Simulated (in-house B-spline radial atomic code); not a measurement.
**PBEsol excitations of Rn6+**

Method: PBEsol. Computed with a B-spline radial code for spherical atoms: linear response of the closed shell [Xe] 4f14 5d10 6s2 with the functional's adiabatic kernel; scalar-relativistic (spin-free one-electron X2C), finite nucleus, no spin-orbit coupling, no double excitations, S, P, D and F terms only; shells from n = 4 respond. Only terms of natural parity with L up to 3 were computed.

Spin-orbit coupling is strong here, so these LS terms don't match observed levels.

Command:
```bash
python run_td.py task.json out
```
Settings (radii: box in bohr, nucleus in fm):
```
Z                        86
electrons                80
configuration            [Xe] 4f14 5d10 6s2
hamiltonian              x2c
method                   pbesol
box_radius               14.35
rms_radius               5.6915
intervals                69
```

Cost of the run: 4.7 s on 1 thread of Arm Neoverse N1, on a shared host.

The lowest states, in the order of their Tamm-Dancoff energies; the method's threshold (minus the highest occupied level) is 85.09 eV. Labels give the largest channel, * marks a mixed state, and oscillator strengths are full-response dipole values. Semilocal kernels can invert the small singlet-triplet splittings of Rydberg terms. Energies in eV:

| state | full response | Tamm-Dancoff | oscillator strength |
| --- | --- | --- | --- |
| 6s → 6p 3P | 17.383 | 17.456 | - |
| 6s → 6p 1P | 21.033 | 21.557 | 1.71 |
| 6s → 5f 3F | 36.79 | 36.84 | - |
| 6s → 5f 1F | ? | ? | - |
| 6s → 6d 3D | 39.25 | 39.27 | - |
| 6s → 6d 1D | ? | ? | - |
| 6s → 7s 3S | 43.68 | 43.69 | - |
| 6s → 7s 1S | 44.49 | 44.53 | - |
| 5d → 6p 3P | 48.18 | 48.21 | - |
| 5d → 6p 3F | 48.44 | 48.46 | - |
| 5d → 6p 1F | 48.99 | 49.00 | - |
| 5d → 6p 1P | 50.13 | 50.23 | 1.28 |
| 6s → 7p 3P | 50.67 | 50.67 | - |
| 6s → 7p 1P | 51.07 | 51.13 | 0.0108 |
| 6s → 6f 3F | 58.56 | 58.56 | - |
| 6s → 6f 1F | 58.66 | 58.67 | - |

Question: Where does 6s → 5f 1F lie?

Answer: At 38.15 eV in full response, 38.16 eV in Tamm-Dancoff.

Question: Where does 6s → 6d 1D lie?

Answer: At 40.16 eV in full response, 40.18 eV in Tamm-Dancoff.

Question: How large is the singlet-triplet splitting of 6s → 6p (P terms) in Tamm-Dancoff?

Answer: 4.1 eV, from the unrounded values.

Question: What polarisabilities and dispersion coefficient does the method give?

Answer: Dipole 4.65 bohr³, quadrupole 7.736 bohr⁵, C6 21.28 hartree·bohr⁶ for two such species.
